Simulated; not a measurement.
The numbers below are computed, except where a source is named.
Problem. Fm71+, 29 electrons, occupied as [Ar] 3d10 4s1. Code: a radial shooting solver on a logarithmic mesh with Libxc functionals. Model: Dirac Kohn-Sham, LB94 model potential, spin-unpolarised, spherical densities, finite nucleus; Fermi nuclear charge, rms radius 5.89 fm (estimated from 0.836 A^(1/3) + 0.57 fm).

Spin-orbit splittings of the eigenvalues, e(l+1/2) - e(l-1/2), with zeta = 2 splitting/(2l+1) and mean radii in bohr:

shell  occ.  splitting (eV)  zeta (eV)  <r> j=l-1/2  <r> j=l+1/2
2p        6            5923       3949      0.03929      0.05061
3p        6            1452      968.3       0.1183       0.1372
3d       10               ?          ?       0.1173       0.1227
4p        0           530.4      353.6       0.2430       0.2690

Estimate the 3d splitting.

Solution. 285.7 eV (zeta = 114.3 eV).

Cost: the run behind this took 0.11 s of wall time on one thread (processor not recorded).
